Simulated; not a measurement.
Reactions of CH6BNO2, SMILES `NB(O)CO`.

Calculated with an electronic-structure code (gas phase, PBE0-D4/def2-TZVP geometries, no zero-point term in ΔE). CCSD(T)/CBS adds triple-zeta CCSD(T) − MP2 to the extrapolated MP2 energy (def2 sets, frozen cores). This one scheme is used for every species. Open shells (•) are unrestricted, without spin–orbit coupling. def2 core potentials past Kr. For Se, Te outer-core shells are correlated without core-valence functions, which leaves a few kJ/mol of doubt a bond. Scalar relativity is left out up to krypton. Each species was taken in one conformer, which may not be the lowest.

| reaction | CCSD/CBS(def2) (eV) | CCSD(T)/CBS(def2) (eV) |
| --- | --- | --- |
| `NB(O)CO` + NH₃ → `NCB(N)O` + H₂O | -0.31 | -0.32 |
| `NB(O)CO` → `N[B]O`• + `[CH2]O`• | 4.26 | 4.33 |
| `NB(O)CO` + H₂O → `NB(O)O` + CH₃OH | -1.20 | -1.17 |
| `NB(O)CO` + CH₄ → `CB(O)CO` + NH₃ | 1.13 | 1.12 |
| `NB(O)CO` + H–F → `NB(O)CF` + H₂O | -0.10 | -0.08 |
| `NB(O)CO` + H₂Te → `NB(O)[TeH]` + CH₃OH | -0.41 | -0.43 |
| `NB(O)CO` + H₂O → `OCB(O)O` + NH₃ | -0.42 | -0.42 |
| `NB(O)CO` + H₂ → `OBCO` + NH₃ | 0.80 | 0.82 |
| `NB(O)CO` + H₂Se → `NB([SeH])CO` + H₂O | 0.47 | 0.43 |
| `NB(O)CO` + NH₃ → `NB(N)CO` + H₂O | 0.22 | 0.22 |

Largest T1 diagnostic: 0.016, for `[CH2]O`•.

Wall-clock times of runs on species here (2 to 12 atoms): PBE0-D4/def2-TZVP relaxation (20 runs), 0.15 to 49 s each; PBE0-D4/def2-TZVP vibrational analysis (15 runs), 0.15 s to 2.7 min each. They ran on 2 to 4 threads of various AMD EPYC, Arm Neoverse and Intel Xeon processors (where recorded). Some hosts were shared, and the program was a development build.
